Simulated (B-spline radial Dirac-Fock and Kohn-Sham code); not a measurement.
## X-ray emission lines of Ds⁶⁹⁺

System: Ds⁶⁹⁺ in the configuration 1s2 2s2 2p6 3s2 3p6 3d10 4s2 4p6 4d5 (predicted ground configuration).

Method: Dirac-Fock ΔSCF + Breit + QED. Computed with a radial atomic solver. A line energy is the difference of two single-hole energies; the list is a selection of electric-dipole transitions between resolved j subshells. Correlation energy is missing from these numbers.

```csv
line,energy (keV),wavelength (Å)
Kβ2' (K-N3),180.544,0.068672
Kβ2'' (K-N2),179.733,0.068982
Kβ1 (K-M3),174.855,0.070907
Kβ3 (K-M2),172.446,0.071898
Kα1 (K-L3),155.625,0.079669
Kα2 (K-L2),145.957,0.084946
Lγ3 (L1-N3),35.655,0.34774
Lγ2 (L1-N2),34.844,0.35583
Lγ5 (L2-N1),33.543,0.36963
Lβ3 (L1-M3),29.965,0.41376
Lβ1 (L2-M4),29.618,0.41861
Lβ4 (L1-M2),27.556,0.44994
```
